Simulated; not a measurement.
`C[N]([GeH3])[SiH2]F` + `Cl[SiH2]I` → `[GeH3][I]` + `CN([SiH2]F)[SiH2]Cl`  (redistribution)

Computed with an electronic-structure code on PBE0-D4/def2-TZVP structures; ΔE is electronic, products minus reactants. CBS: MP2 limit from def2 TZ/QZ plus the TZ coupled-cluster correction, frozen cores. Functionals use def2-TZVPP. def2 core potentials past Kr. For Ge, I outer-core shells are correlated without core-valence functions, which leaves a few kJ/mol of doubt a bond. Scalar relativity is left out up to krypton. Each species was taken in one conformer, which may not be the lowest.

```csv
level,ΔE (kJ/mol)
r2SCAN-D4,-60.4
HF/CBS(def2),-70.5
```

(1) What does CCSD(T)/CBS give? (An estimate is asked.)

Largest T1 diagnostic among the species: 0.012.

## Answers

(1) Computed: -55.8 kJ/mol. The listed levels differ from it by -4.6, -14.7 kJ/mol.

In def2-TZVPP, CCSD(T) changes the Hartree–Fock value by +12.5 kJ/mol (the triples alone add +1.8 kJ/mol) and MP2 changes it by +14.4 kJ/mol. From PBE to PBE0 (25 % exact exchange), in def2-TZVPP and without D4, ΔE moves by −3.5 kJ/mol.

CCSD(T)/CBS has its own doubt, a few kJ/mol and more with outer-core shells, so smaller differences from it don't rank the levels.

Wall-clock times of runs on species here: PBE0-D4/def2-TZVP relaxation (4 runs), 6.5 s to 2.9 min each. They ran on 2 to 4 threads of AMD EPYC 7R13 or Intel Xeon Platinum 8488C (where recorded), plus one NVIDIA H100 GPU for 2 of the runs. Some shared hosts and GPUs; development build.
